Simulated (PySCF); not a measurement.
Two species compared at the same levels of theory.

First species: C3FNS.
Cartesian coordinates in Å at the PBE0-D3(BJ)/def2-SVP level; atoms count from 1:
```
atom  x, y, z in Å
N1    -2.219   -0.929    0.110
C2    -1.242   -0.309    0.012
C3    -0.045    0.445   -0.101
F4    -0.153    1.746   -0.375
C5     1.147   -0.130    0.066
S6     2.514   -0.823    0.264
```

Second species: Cu(CO)(NH2), CH₂CuNO (singlet state).
SMILES: `[NH2][Cu]<-[C-]#[O+]`

Levels: wB97X-D/def2-SVPD for dipole moment, HOMO energy, LUMO energy, HOMO–LUMO gap, static isotropic polarisability and electronic spatial extent ⟨r²⟩ about the centre of nuclear charge; TDDFT wB97X-D/def2-SVPD for lowest singlet excitation; TDA wB97X-D/def2-SVPD for lowest triplet excitation (Tamm–Dancoff); PBE0-D3(BJ)/def2-SVP for rotational constant A and rotational constant C. Geometries: PBE0-D3(BJ)/def2-SVP. Each structure is a single optimised conformer of the isolated species, non-relativistic unless stated; the electronic structure was computed with PySCF and density fitting.

**Question.** Which has the higher HOMO energy?

**Answer.** The second: -7.66 eV against -9.18 eV, a difference of 1.52 eV.

**Question.** Which of the two has the higher S1 energy, and by how much?

**Answer.** The second: 2.95 eV against 1.74 eV, a difference of 1.21 eV.

**Question.** Which has the higher static isotropic polarisability?

**Answer.** The first: 65.8 au against 51.8 au, a difference of 14.0 au.

**Question.** Which has the higher rotational constant C?

**Answer.** The second: 2.308 GHz against 1.309 GHz, a difference of 0.999 GHz.

**Question.** Which of the two has the higher ⟨r²⟩, and by how much?

**Answer.** The first: 777 bohr² against 488 bohr², a difference of 289 bohr².

**Question.** Which of the two has the higher LUMO energy, and by how much?

**Answer.** The second: -0.40 eV against -2.26 eV, a difference of 1.86 eV.

**Question.** Which has the higher dipole moment?

**Answer.** The first: 3.57 D against 2.01 D, a difference of 1.56 D.

**Question.** Which has the higher rotational constant A?

**Answer.** The second: 368.580 GHz against 5.520 GHz, a difference of 363.060 GHz.

On the first: The polarisability is 9.75 Å³ as a volume (1 au = 0.148185 Å³), or 1.32 au for each of the 50 electrons. The vertical singlet–triplet gap S1 − T1 is 0.34 eV (TDDFT singlet less Tamm–Dancoff triplet; S1: HOMO→LUMO, weight 0.99; T1: HOMO→LUMO, weight 0.98).

On the second: S1 lies 4.31 eV below the HOMO–LUMO gap; its leading configuration is HOMO→LUMO, weight 0.96. The principal polarisabilities are 35.7, 38.4 and 81.1 au; their mean is the isotropic value.

Wall times with 6 atoms in the input: PBE0-D3(BJ)/def2-SVP geometry optimisation (2 runs), 8.3 to 15 s each; TDDFT wB97X-D/def2-SVPD (2 runs), 7.4 to 29 s each. They ran on one thread (processor not recorded). Each time covers all that its run computed.
